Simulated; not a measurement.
The numbers below are computed, except where a source is named.
Pa LXXXVI, configuration [He] 2s2 2p2 (the NIST ground configuration). Level of theory: Dirac Kohn-Sham, relativistic LDA (MacDonald-Vosko exchange, VWN5 correlation), spin-unpolarised, spherical densities, finite nucleus; open shells fill j = l - 1/2 first; Fermi nuclear charge, rms radius 5.6995 fm (a radial shooting solver on a logarithmic mesh with Libxc functionals).

Radial electron density D(r) = 4 pi r^2 rho(r):

r (bohr)  D(r) (e/bohr)
0.001277          28.24
0.001406          31.87
0.001535          35.54
0.00169           39.91
0.001845          44.28
0.002031          49.45
0.002236          55.02
0.002442          60.48
0.002688          66.78
0.002958          73.41
0.00323           79.70
0.003556          86.73
0.003914          93.82
0.004274          100.2
0.004705          107.0
0.005179          113.4
0.005656          118.6
0.006225          123.5
0.006853          127.3
0.007483          129.6
0.008237          130.7
0.009067          130.2
0.009901          128.2
0.0109            124.4
0.0119            119.6
0.0131            113.0
0.01442           105.5
0.01575           98.20
0.01733           90.33
0.01908           83.13
0.02083           77.59
0.02293           73.11
0.02525           70.48
0.02757           69.67
0.03035           70.21
0.0334            71.64
0.03648           73.02
0.04015           73.75
0.0442            72.84
0.04826           70.05
0.05312           64.65
0.05848           56.99
0.06386           48.51
0.07029           38.52
0.07676           29.50
0.08449           20.64
0.093             13.39
0.1016            8.383
0.1118            4.613
0.1231            2.301
0.1344            1.107
0.1479           0.4451
0.1628           0.1574
0.1778          0.05364
0.1957          0.01430

D(r) has 2 maxima, at r = 0.00837, 0.0402 bohr, and minima at 0.0278 bohr, inside which lie 2.52 electrons.

Cost: the calculation behind this took 0.03 s of wall time on one thread (processor not recorded).
